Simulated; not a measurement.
The numbers below are computed, except where a source is named.
Og, 118 electrons, occupied as [Rn] 5f14 6d8 7s2 7p6 7d2 (a chosen configuration; the ground configuration is not known). Level of theory: scalar-relativistic Kohn-Sham, exchange-only PBE, spin-polarised, spherical densities, point nucleus; open shells are filled with parallel spins first (spin-orbit coupling, left out, can overturn this in heavy ions) (a radial shooting solver on a logarithmic mesh with Libxc functionals).

X-ray form factor f0, the Fourier transform of the density (f0(0) = 118):

| sin(theta)/lambda (1/angstrom) | f0 (electrons) |
|---|---|
| 0.05 | 115.651 |
| 0.1 | 110.904 |
| 0.15 | 105.479 |
| 0.2 | 99.947 |
| 0.25 | 94.663 |
| 0.3 | 89.752 |
| 0.4 | 80.941 |
| 0.5 | 73.205 |
| 0.6 | 66.437 |
| 0.8 | 55.589 |
| 1 | 47.558 |
| 1.25 | 40.186 |
| 1.5 | 34.778 |
| 2 | 26.977 |

Timing: the run behind this took 0.46 s on one thread (processor not recorded).
